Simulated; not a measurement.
The numbers below are computed, except where a source is named.
All-electron atom: Rn in [Rn].

Level of theory: scalar-relativistic Kohn-Sham, BP86, spin-unpolarised, spherical densities, point nucleus (a radial shooting solver on a logarithmic mesh with Libxc functionals).

Energy parts (hartree):
total: -23559.1089
kinetic: 27039.4138
electron-nucleus: -59129.0437
Hartree: 8952.5794
exchange-correlation: -422.0584

Orbitals (lengths in bohr, moments of r in powers of bohr; <r^-3> diverges for s and p1/2; r(max) is where P^2 peaks):
| orbital | occ. | eigenvalue (hartree) | r(max) | <r^-3> | <r^2> | <r> |
|---|---|---|---|---|---|---|
| 1s | 2 | -3625.827 | 0.009115 | - | 0.0003147 | 0.01503 |
| 2s | 2 | -660.2308 | 0.05338 | - | 0.004746 | 0.06321 |
| 2p | 6 | -559.5931 | 0.04490 | 35880 | 0.004118 | 0.05799 |
| 3s | 2 | -161.9275 | 0.1507 | - | 0.03045 | 0.1631 |
| 3p | 6 | -133.4834 | 0.1519 | 8478 | 0.03196 | 0.1660 |
| 3d | 10 | -106.2922 | 0.1239 | 995.1 | 0.02651 | 0.1506 |
| 4s | 2 | -38.60636 | 0.3373 | - | 0.1434 | 0.3565 |
| 4p | 6 | -29.29784 | 0.3576 | 2143 | 0.1654 | 0.3816 |
| 4d | 10 | -19.09049 | 0.3622 | 225.4 | 0.1832 | 0.3988 |
| 4f | 14 | -7.96806 | 0.3207 | 47.98 | 0.1963 | 0.4071 |
| 5s | 2 | -7.41607 | 0.7193 | - | 0.6605 | 0.7685 |
| 5p | 6 | -4.70004 | 0.8005 | 446.4 | 0.8520 | 0.8705 |
| 5d | 10 | -1.70376 | 0.9350 | 34.46 | 1.328 | 1.077 |
| 6s | 2 | -0.80920 | 1.645 | - | 3.905 | 1.862 |
| 6p | 6 | -0.28779 | 2.062 | 47.19 | 7.034 | 2.477 |

The highest occupied level is 6p at -7.831 eV. For comparison, the ionisation energy in NIST's Atomic Spectra Database is 10.749 eV (measured). In exact Kohn-Sham theory the highest level is minus the ionisation energy, but local and semilocal functionals leave it too shallow, through self-interaction and a potential that decays too fast; potentials with the right tail come closer.

Beside tabulated values, note that scalar-relativistic runs lack spin-orbit coupling.

Run time: the calculation behind this took 0.17 s of wall time on one thread (processor not recorded).
